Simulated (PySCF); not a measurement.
## SiGe2H7F

The system: SiGe2H7F, a small molecule; neutral, singlet. The structure, one conformer, was relaxed in the gas phase by PBE0-D3(BJ)/def2-SVP. No frequency run checks that it is a minimum.

SMILES: F[SiH]([GeH3])[GeH3]

```xyz
11

Si   -0.099   -0.921   -0.255
Ge   -1.978    0.386    0.402
Ge    1.929    0.327   -0.200
F    -0.344   -1.446   -1.788
H     0.019   -2.128    0.620
H    -1.789    0.838    1.863
H    -2.093    1.638   -0.486
H    -3.284   -0.421    0.296
H     3.117   -0.518   -0.691
H     1.808    1.580   -1.086
H     2.203    0.777    1.248
```
Atom numbers follow the order of the file, from 1.

Shieldings: GIAO PBE0/pcSseg-2. Shifts are against computed references at the same level: H TMS (σ 31.24 ppm), Si TMS (σ 341.3 ppm). Core levels by delta-SCF with SCAN, pcX-2 on the ionised atom and pcseg-1 elsewhere, spin-free X2C (2p3/2 is the spin-free 2p value less a third of a first-order spin-orbit splitting); from the vacuum level, for chosen atoms.

(1) Give the NMR and core-level values of the distinct atoms.

(2) By CAM-B3LYP/def2-SVPD (TDDFT singlets, Tamm-Dancoff triplets, ionisation by delta-SCF), where does absorption start, and what does vertical ionisation take?

Results:

(1) 
| atoms | bonded to | σ (ppm) | δ (ppm) | core level (eV) |
| --- | --- | --- | --- | --- |
| Si1 | 1 F + 2 Ge + 1 H | 309.3 | 32.0 | 2p3/2 107.56 |
| Ge2 Ge3 | 1 Si + 3 H | 1675.0 | - | - |
| F4 | 1 Si | 413.4 | - | 1s 691.95 |
| H5 | 1 Si | 24.79 | 6.45 | - |
| H6 H7 H8 | 1 Ge | 27.56 | 3.69 | - |
| H9 H10 H11 | 1 Ge | 27.56 | 3.69 | - |

Values are those of this one static structure, with the three H of a rotating XH3 group averaged; atoms that internal rotation interchanges would show their mean in an NMR spectrum.

(2) The lowest singlet lies at 5.92 eV (f 0.024), the strongest of the first 6 at 7.46 eV (f 0.389), the lowest triplet at 5.30 eV; vertical ionisation takes 9.85 eV.

Shieldings and excitations lack spin-orbit coupling, which matters at and next to atoms heavier than Zn.

Cost: 3 timed runs behind this (inputs of 11 atoms) needed 8.2 to 48 s of wall time each, on one thread of Intel Xeon 6975P-C. Among them: PBE0/pcSseg-2 NMR shielding, 41 s; TDDFT CAM-B3LYP/def2-SVPD, 48 s. Each time covers all that its run computed. The hosts were shared, so the times are rough.
